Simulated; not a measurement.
One change: `C=CCN` becomes `C=C[CH2][GaH2]`.

PBE0-D4/def2-TZVP geometries, multiplicity 1. Each molecule was computed in one conformer, which needn't be the lowest.

Scalar relativity is left out up to krypton.

| property | `C=CCN` |
| --- | --- |
| HOMO energy (B3LYP/def2-TZVPP) / eV | -6.65 |
| HOMO–LUMO gap (B3LYP/def2-TZVPP) / eV | 6.63 |
| HOMO–LUMO gap (ωB97M-V/def2-TZVPP) / eV | 11.46 |
| ideal-gas entropy at 298 K and 1 bar (rigid rotor, harmonic PBE0-D4/def2-TZVP) / J/(mol·K) | 297 |
| LUMO energy (B3LYP/def2-TZVPP) / eV | -0.02 |
| LUMO energy (PBE0/def2-TZVPP) / eV | 0.25 |

Problem. Give the same properties after the change, and the shifts. (Best estimate.)

Solution. Computed: 
```csv
property,`C=C[CH2][GaH2]`,shift
HOMO energy (B3LYP/def2-TZVPP) / eV,-6.57,0.08
HOMO–LUMO gap (B3LYP/def2-TZVPP) / eV,5.74,-0.89
HOMO–LUMO gap (ωB97M-V/def2-TZVPP) / eV,9.99,-1.47
"ideal-gas entropy at 298 K and 1 bar (rigid rotor, harmonic PBE0-D4/def2-TZVP) / J/(mol·K)",318,21
LUMO energy (B3LYP/def2-TZVPP) / eV,-0.83,-0.81
LUMO energy (PBE0/def2-TZVPP) / eV,-0.60,-0.85
```

With PBE0 the HOMO rises by 0.10 eV and the LUMO falls by 0.85 eV, so the gap narrows by about 0.95 eV. PBE moves the HOMO by -0.41 eV and ωB97M-V by 0.44 eV.

B3LYP here is the variant with VWN-RPA as its local correlation; programs differ in this.

Positive LUMOs are unbound, so they and the gaps depend on the basis.

Wall times of runs on species here (11 atoms): PBE0-D4/def2-TZVPP single point (2 runs), 1.9 to 2.4 s each; B97M-V/def2-TZVPP single point (2 runs), 6 to 7.5 s each; PBE0-D4/def2-TZVP relaxation (2 runs), 14 to 18 s each; PBE0-D4/def2-TZVP vibrational analysis (2 runs), 86 s to 2.1 min each. They ran on 2 to 4 threads of Arm Neoverse V2 (where recorded). Some hosts were shared with other jobs. The program was a development build.
